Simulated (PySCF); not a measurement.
Species: CoCp(AsH3)2, C5H11As2Co (singlet state).
Bonds: Co1–C2, Co1–C3, Co1–C4, Co1–C5, Co1–C6, Co1–As12, Co1–As16, C2–C3, C2–C6, C3–C4, C4–C5, C5–C6. Hydrogens: H7 on C2; H8 on C3; H9 on C4; H10 on C5; H11 on C6; H13, H14, H15 on As12; H17, H18, H19 on As16.

Level of theory: PBE0-D3(BJ)/def2-SVP geometry optimisation, gas phase in PySCF 2.14.0.

(1) Give the optimised bond lengths and angles.

Results:

(1) 
| bond | length (pm) |
| --- | --- |
| Co1–C2, Co1–C5 | 204.0 |
| Co1–C3, Co1–C4 | 207.7 |
| Co1–C6 | 209.5 |
| Co1–As12, Co1–As16 | 220.7 |
| C2–C3, C4–C5 | 144.1 |
| C2–C6, C5–C6 | 142.2 |
| C2–H7 and 4 like bonds | 108.9 |
| C3–C4 | 140.8 |
| As12–H13 and 5 like bonds | 152.5 |

Bonds in one row agree within 1 pm and their mean is given. A selection of angles:
| angle | degrees |
| --- | --- |
| C2–Co1–C3 | 41.0 |
| C2–Co1–C4 | 67.9 |
| C2–Co1–C6 | 40.1 |
| C2–Co1–As12 | 98.1 |
| C2–Co1–As16 | 161.4 |
| C3–Co1–As12 | 105.8 |
| C3–Co1–As16 | 144.7 |
| C4–Co1–As12 | 140.7 |
| C4–Co1–As16 | 108.4 |
| C5–Co1–As12 | 164.7 |
| C6–Co1–As12 | 124.8 |
| C6–Co1–As16 | 121.3 |
| As12–Co1–As16 | 95.4 |
| Co1–C2–C3 | 70.6 |
| Co1–C2–H7 | 126.4 |
| C3–C2–C6 | 109.1 |
| C3–C2–H7 | 125.1 |
| Co1–C3–C2 | 68.3 |
| Co1–C3–C4 | 70.5 |
| Co1–C3–H8 | 126.7 |
| C2–C3–C4 | 107.7 |
| C4–C3–H8 | 126.6 |
| C2–C6–C5 | 106.4 |
| Co1–As12–H13 | 121.2 |
| H13–As12–H14 | 94.3 |
| H13–As12–H15 | 95.9 |

Dihedral angles: C2–Co1–C4–C3 -38° (synclinal); C2–Co1–C5–C4 -81° (synclinal). The mirror-image conformer, all signs reversed, is as good.

The C–Co distances run from 2.038 Å (Co1–C5) to 2.095 Å (Co1–C6), a spread of 0.057 Å. Co1 (cobalt bonded to 2 As and 5 C) has angles from 39.6° to 164.7°. As12 (arsenic bonded to Co and 3 H) has angles from 94.3° to 122.1°. The 5 C–C bonds span 1.408 Å (C3–C4) to 1.443 Å (C2–C3), a spread of 0.035 Å.

Point group: near Cs, missed by 0.15 Å at most; the miss may be what the optimiser left on a soft mode. Whether it is a minimum is left open (no frequencies).

The run took 8.5 min wall, 22 min CPU on 2 threads, AMD EPYC 9R45 (x86_64), shared host, and the process peaked at 1.5 GiB of memory. That covers the optimisation of the geometry.
